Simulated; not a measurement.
Reactions of CH$_{6}$ClO$_{2}$ScSi (`C[O][Sc]([Cl])[O][SiH3]`).

Program: an electronic-structure code. Geometries: PBE0-D4/def2-TZVP. ΔE: electronic, gas phase. CBS: MP2 limit from def2 TZ/QZ plus the TZ coupled-cluster correction, frozen cores. This one scheme is used for every species. DFT in def2-TZVPP. For Ga, Mg, Sc outer-core shells are correlated without core-valence functions, which leaves a few kJ/mol of doubt a bond. Scalar relativity is left out up to krypton. Each species was taken in one conformer, which may not be the lowest.

| reaction | CCSD(T)/CBS(def2) (kJ/mol) |
| --- | --- |
| `C[O][Sc]([Cl])[O][SiH3]` + `[NH2][Ga]([NH2])[F]` → `[F][Sc]([Cl])[O][SiH3]` + `C[O][Ga]([NH2])[NH2]` | 4 |
| `C[O][Sc]([Cl])[O][SiH3]` + CH₄ → `C[O][Sc]([CH3])[O][SiH3]` + HCl | 247 |
| `C[O][Sc]([Cl])[O][SiH3]` + CH₄ → `[CH3][Sc]([Cl])[O][SiH3]` + CH₃OH | 210 |
| `C[O][Sc]([Cl])[O][SiH3]` + `C[SiH2]N[SiH2]O` → `[CH3][Sc]([Cl])[O][SiH3]` + `CO[SiH2]N[SiH2]O` | 98 |
| `C[O][Sc]([Cl])[O][SiH3]` + `N[Si](O)([SiH3])O[SiH3]` → `[SiH3][O][Sc]([Cl])[O][SiH3]` + `CO[Si](N)(O)[SiH3]` | ? |
| `C[O][Sc]([Cl])[O][SiH3]` + HCl → `[SiH3][O][Sc]([Cl])[Cl]` + CH₃OH | -28 |
| `C[O][Sc]([Cl])[O][SiH3]` + silanol → `[SiH3][O][Sc]([Cl])[O][SiH3]` + CH₃OH | -17 |
| `C[O][Sc]([Cl])[O][SiH3]` + `[SiH3][O][Mg][Cl]` → `C[O][Sc]([Cl])[Cl]` + `[SiH3][O][Mg][O][SiH3]` | ? |
| `C[O][Sc]([Cl])[O][SiH3]` + HCl → `C[O][Sc]([Cl])[Cl]` + silanol | -16 |
| `C[O][Sc]([Cl])[O][SiH3]` + H–F → `[F][Sc]([Cl])[O][SiH3]` + CH₃OH | ? |

(1) Fill in the missing values. (Best estimate.)

Largest T1 diagnostic: 0.015, for `[F][Sc]([Cl])[O][SiH3]`.

Answers

(1) Computed: `C[O][Sc]([Cl])[O][SiH3]` + `N[Si](O)([SiH3])O[SiH3]` → `[SiH3][O][Sc]([Cl])[O][SiH3]` + `CO[Si](N)(O)[SiH3]`: +2.3 kJ/mol; `C[O][Sc]([Cl])[O][SiH3]` + `[SiH3][O][Mg][Cl]` → `C[O][Sc]([Cl])[Cl]` + `[SiH3][O][Mg][O][SiH3]`: +22.8 kJ/mol; `C[O][Sc]([Cl])[O][SiH3]` + H–F → `[F][Sc]([Cl])[O][SiH3]` + CH₃OH: -31.1 kJ/mol.

Wall-clock times of runs on species here (2 to 15 atoms): PBE0-D4/def2-TZVPP single point (20 runs), 0.15 to 26 s each on 2 to 4 threads, plus one NVIDIA H100 GPU for 8 of the runs; PBE0-D4/def2-TZVP vibrational analysis (16 runs), 1.2 s to 8.5 min each on 2 to 4 threads, plus one NVIDIA H100 GPU for 5 of the runs. They ran on various AMD EPYC, Arm Neoverse and Intel Xeon processors (where recorded). Some hosts and some GPUs were shared with other jobs. The program was a development build.
